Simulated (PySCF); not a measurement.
Species: Ga(THF)2H3, C8H19GaO2.
SMILES: `[H][Ga]([H])([H])(<-[O]1CCCC1)<-[O]1CCCC1`

The closed-shell ground state was solved at several levels (PySCF, density fitting, gas phase). One conformer (not necessarily the lowest) at the PBE0-D3(BJ)/def2-SVP geometry, without solvent, vibrations or thermal averaging. Relativistic effects, spin–orbit coupling among them, are left out although an element past zinc is present.

```
                          level  basis functions  HOMO (eV)  LUMO (eV)  gap (eV)  dipole (D)
 PBE0/pcSseg-1 (pcSseg-2 on Ga)              328      -6.99       1.08      8.07        0.97
B3LYP/pcSseg-1 (pcSseg-2 on Ga)              328      -6.78       0.83      7.61        0.97
  PBE/pcSseg-1 (pcSseg-2 on Ga)              328      -5.72       0.21      5.93        0.94
```

**Question.** Estimate the row for B3LYP/def2-SVPD, a basis of 396 functions; the other rows only guide the guess.

**Answer.** HOMO -6.80 eV, LUMO 0.18 eV, gap 6.98 eV, dipole 0.90 D.

**Question.** Over all these levels, which gives the widest orbital gap and which the narrowest?

**Answer.** PBE0/pcSseg-1 (pcSseg-2 on Ga) (global hybrid, 25 % exact exchange) has the widest, 8.07 eV, and PBE/pcSseg-1 (pcSseg-2 on Ga) (GGA) the narrowest, 5.93 eV. The two share the basis. From the narrowest to the widest the HOMO moves by -1.27 eV and the LUMO by +0.87 eV.

**Question.** In the pcSseg-1 (pcSseg-2 on Ga) basis, how does the gap go with the fixed share of exact exchange?

**Answer.** PBE (0 %) 5.93 eV; B3LYP (20 %) 7.61 eV; PBE0 (25 %) 8.07 eV. Each rise in the share widens the gap here.

**Question.** How far do the dipole and the HOMO energy spread over the levels?

**Answer.** The dipole runs from 0.90 to 0.97 D (mean 0.94 D) and the HOMO from -6.99 to -5.72 eV.

Wall time of the runs with 30 atoms in the input: B3LYP/pcSseg-1 Ga:pcSseg-2 NMR shielding, 40 s; PBE/pcSseg-1 Ga:pcSseg-2 NMR shielding, 46 s; PBE0/pcSseg-1 Ga:pcSseg-2 NMR shielding, 52 s; TDDFT B3LYP/def2-SVPD, 95 s. They ran on 2 threads of AMD EPYC 9R45. This isn't a like-for-like benchmark. The hosts were shared with other jobs, which can slow a run.
